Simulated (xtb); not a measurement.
Here is a job for xtb on benzene in a triplet state, which is an excited state (the ground state is a singlet). The geometry is puckered, with one C–H bond bent far out of the ring plane, unlike the planar ring of real triplet benzene. Both energies asked for start from this triplet at this geometry.
```
$ xtb mol.xyz --gfn 2 --uhf 2 --vipea --json

# file mol.xyz
12

C     -0.84506378     1.12846096     0.22175988
C     -1.39443514    -0.06865515    -0.09830087
C     -0.57097837    -1.20700359    -0.30573960
C      0.82993445    -1.12351932    -0.08797213
C      1.40682046     0.06054851     0.23221639
C      0.60278941     1.27193957     0.08684995
H     -1.44888616     1.98096673     0.49236662
H     -2.46819299    -0.19836118    -0.08793953
H     -1.03058254    -2.17716369    -0.40813274
H      1.40885967    -2.03697827    -0.06993663
H      2.44694749     0.13344312     0.51045673
H      0.91745239     1.92746746    -0.72969618
```

### Question
What is the computed vertical ionisation energy (with the method's empirical shift) (GFN2-xTB in xtb)?

### Answer
5.69 eV

### Question
What vertical electron affinity (with the method's empirical shift) does GFN2-xTB give?

### Answer
1.60 eV
